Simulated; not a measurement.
Initial-state core-level shifts of neutral copernicium when its valence configuration changes from [Rn] 5f14 6d10 7s2. All-electron calculation, scalar-relativistic Kohn-Sham, BLYP, spin-polarised, spherical densities, point nucleus; open shells are filled with parallel spins first (spin-orbit coupling, left out, can overturn this in heavy ions). Program: a radial shooting solver on a logarithmic mesh with Libxc functionals. Shifts are changes of the shell-averaged eigenvalues in eV (positive: less bound).

valence	2p	4s	5p	5d
5f13 6d10 7s2 7p1	-13.677	-14.157	-12.816	-12.190
5f13 6d9 7s2 7p2	-18.114	-18.545	-17.164	-16.534
5f14 6d9.5 7s2 7p0.5	-2.348	-2.335	-2.328	-2.328
5f14 6d10 7s1 7p1	-2.590	-2.615	-2.621	-2.616
5f13 6d9 7s1 7p3	-20.085	-20.539	-19.157	-18.520
5f13 6d9 7p4	-22.460	-22.932	-21.542	-20.898
5f12 6d10 7s2 7p2	-27.534	-28.478	-25.639	-24.356
5f14 6d10 7p2	-4.877	-4.925	-4.933	-4.924
5f12 6d9.5 7s2 7p2.5	-29.784	-30.695	-27.826	-26.538

Run times: 10 timed runs behind this took 0.36 to 0.39 s of wall time each (median 0.39 s), on one thread (processor not recorded).
